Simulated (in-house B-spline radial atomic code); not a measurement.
Am⁴⁺: [Rn] 5f4 9g1 (an excited or competing configuration)

All numbers are computed (Dirac-Hartree-Fock, average of configuration; Fermi nucleus of rms radius 5.9048 fm) with a B-spline radial code for spherical atoms, not measured.

Z_r = [3n² - l(l+1)]/(2<r>); Z_e = n√(-2ε); the last column is Slater's effective charge. Values are occupation-weighted means over j. An effective charge above Z reflects the relativistic contraction of the inner shells.

| shell | electrons | ε (eV) | <r> (bohr) | Z_r | Z_e | Slater |
| --- | --- | --- | --- | --- | --- | --- |
| 1s | 2 | -125970 | 0.01302 | 115.25 | 96.22 | 94.70 |
| 2s | 2 | -24062 | 0.05377 | 111.58 | 84.11 | 90.85 |
| 2p | 6 | -20206 | 0.05047 | 99.07 | 77.08 | 90.85 |
| 3s | 2 | -6271.2 | 0.1401 | 96.37 | 64.41 | 83.75 |
| 3p | 6 | -5177.6 | 0.1441 | 86.74 | 58.52 | 83.75 |
| 3d | 10 | -4090.8 | 0.133 | 78.95 | 52.02 | 73.85 |
| 4s | 2 | -1720.5 | 0.3036 | 79.05 | 44.98 | 67.25 |
| 4p | 6 | -1353 | 0.3254 | 70.67 | 39.89 | 67.25 |
| 4d | 10 | -943.3 | 0.3395 | 61.85 | 33.31 | 55.85 |
| 4f | 14 | -539.93 | 0.3336 | 53.95 | 25.20 | 44.45 |
| 5s | 2 | -449.67 | 0.6295 | 59.57 | 28.74 | 37.35 |
| 5p | 6 | -329.54 | 0.7018 | 52.01 | 24.61 | 37.35 |
| 5d | 10 | -187.95 | 0.8196 | 42.09 | 18.58 | 23.85 |
| 6s | 2 | -117.05 | 1.35 | 40.01 | 17.60 | 13.85 |
| 6p | 6 | -82.05 | 1.581 | 33.52 | 14.73 | 13.85 |
| 5f | 4 | -66.878 | 1.13 | 27.87 | 11.09 | 15.95 |
| 9g | 1 | -4.2586 | 21.87 | 5.10 | 5.04 | - |

The least bound orbital is 9g7/2 at -4.257 eV, and it is also the most diffuse (<r> = 21.88 bohr).

Spin-orbit splittings of the orbital energies (j = l + 1/2 above j = l - 1/2 when positive): 2p 4499 eV, 3p 1056 eV, 3d 208.7 eV, 4p 283.2 eV, 4d 51.86 eV, 4f 13.7 eV, 5p 69.57 eV, 5d 10.74 eV, 6p 14.13 eV, 5f 1.366 eV, 9g -0.002242 eV.

For the 1s electron the small component carries 13.7 % of the norm, the zero-frequency Breit interaction raises the level by 572.1 eV, self-energy by 399.4 eV, and vacuum polarisation lowers it by 104.4 eV.

The density falls to 0.001 bohr⁻³ at 3.25 bohr; Σ<r²> = 584.45 bohr² gives, by the non-relativistic formula and without the paramagnetism of open shells, a Langevin diamagnetic susceptibility of -462.9×10⁻⁶ cm³/mol.

Cost: the run behind this took 4 s of wall time on one thread (processor not recorded).
